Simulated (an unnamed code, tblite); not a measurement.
Series AlMe2X: gap (eV) at several levels, gas phase, relaxed structures; the unnamed code, xTB through tblite. Core potentials for I in the def2 sets, no spin–orbit coupling. The structures are stationary points that may keep the symmetry of their start.

```
               species    state             geometry  GFN1-xTB  GFN2-xTB  PBE-D4/def2-SVP  PBE-D4/def2-TZVP  PBE0-D4/def2-SVP  PBE0-D4/def2-TZVP
       AlMe2H (C2H7Al)  singlet  r2SCAN-D4/def2-TZVP      5.61      4.72             4.87              4.87              6.95               6.92
    AlMe2Br (C2H6AlBr)  singlet     PBE0-D4/def2-SVP      4.93      4.47             4.92              4.98              6.96               7.00
      AlMe2F (C2H6AlF)  singlet      PBE-D4/def2-SVP      4.88      4.36             5.54              5.54              7.68               7.62
    AlMe2Cl (C2H6AlCl)  singlet      PBE-D4/def2-SVP      4.97      4.38             5.15              5.17              7.24               7.23
   AlMe2(CN) (C3H6AlN)  singlet     PBE0-D4/def2-SVP      4.98      3.84             4.59              4.58              6.70               6.68
  AlMe2(NH2) (C2H8AlN)  singlet      PBE-D4/def2-SVP      4.92      4.61             5.29              5.31              7.47               7.43
AlMe2(SiH3) (C2H9AlSi)  singlet     PBE0-D4/def2-SVP      3.92      3.61             3.96              3.92              5.81               5.76
 AlMe2(OEt) (C4H11AlO)  singlet   r2SCAN-D4/def2-SVP      4.95      4.27             5.03              5.03              7.24               7.19
AlMe2(NMe2) (C4H12AlN)  singlet      PBE-D4/def2-SVP      3.73      3.59             4.19              4.16              6.20               6.15
AlMe2(OtBu) (C6H15AlO)  singlet   r2SCAN-D4/def2-SVP      5.00      4.30             5.06              5.05              7.26               7.20
```

Task: Estimate the rows for AlMe2I (C2H6AlI) (singlet, PBE-D4/def2-SVP geometry); AlMe2(OH) (C2H7AlO) (singlet, PBE-D4/def2-SVP geometry); AlMe2(PH2) (C2H8AlP) (singlet, r2SCAN-D4/def2-SVP geometry); AlMe2(AsH2) (C2H8AlAs) (singlet, PBE-D4/def2-SVP geometry).

Result: 
| species | state | geometry | GFN1-xTB | GFN2-xTB | PBE-D4/def2-SVP | PBE-D4/def2-TZVP | PBE0-D4/def2-SVP | PBE0-D4/def2-TZVP |
| --- | --- | --- | --- | --- | --- | --- | --- | --- |
| AlMe2I (C2H6AlI) | singlet | PBE-D4/def2-SVP | 4.83 | 4.46 | 4.35 | 4.42 | 6.24 | 6.30 |
| AlMe2(OH) (C2H7AlO) | singlet | PBE-D4/def2-SVP | 5.05 | 4.31 | 5.36 | 5.37 | 7.53 | 7.47 |
| AlMe2(PH2) (C2H8AlP) | singlet | r2SCAN-D4/def2-SVP | 4.50 | 3.64 | 4.16 | 4.19 | 5.99 | 6.01 |
| AlMe2(AsH2) (C2H8AlAs) | singlet | PBE-D4/def2-SVP | 4.03 | 3.59 | 4.05 | 4.07 | 5.84 | 5.86 |

Over the 14 species that have every level, the mean is 4.73 at GFN1-xTB, 4.15 at GFN2-xTB, 4.75 at PBE-D4/def2-SVP, 4.76 at PBE-D4/def2-TZVP, 6.80 at PBE0-D4/def2-SVP, 6.77 at PBE0-D4/def2-TZVP. Orbital gaps grow with the share of exact exchange and aren't one observable across functionals.

Cost: timed runs behind this (inputs of 10 to 23 atoms), on various AMD EPYC, Arm Neoverse and Intel Xeon processors. Of these: PBE0-D4/def2-SVP single point in the unnamed code (15 runs, 10 to 23 atoms), 0.45 to 11 s each on 2 to 4 threads; PBE-D4/def2-TZVP single point in the unnamed code (40 runs, 10 to 23 atoms), 0.7 to 9.5 s each on 2 to 4 threads; r2SCAN-D4/def2-TZVP relaxation in the unnamed code (10 atoms), 5 s on 4 threads; PBE0-D4/def2-SVP relaxation in the unnamed code (3 runs, 10 to 13 atoms), 6.5 to 8.5 s each on 4 threads; r2SCAN-D4/def2-SVP relaxation in the unnamed code (3 runs, 12 to 23 atoms), 11 to 38 s each on 4 threads. Each time covers all that its run computed. The hosts were shared with other jobs. The unnamed code was a development build.
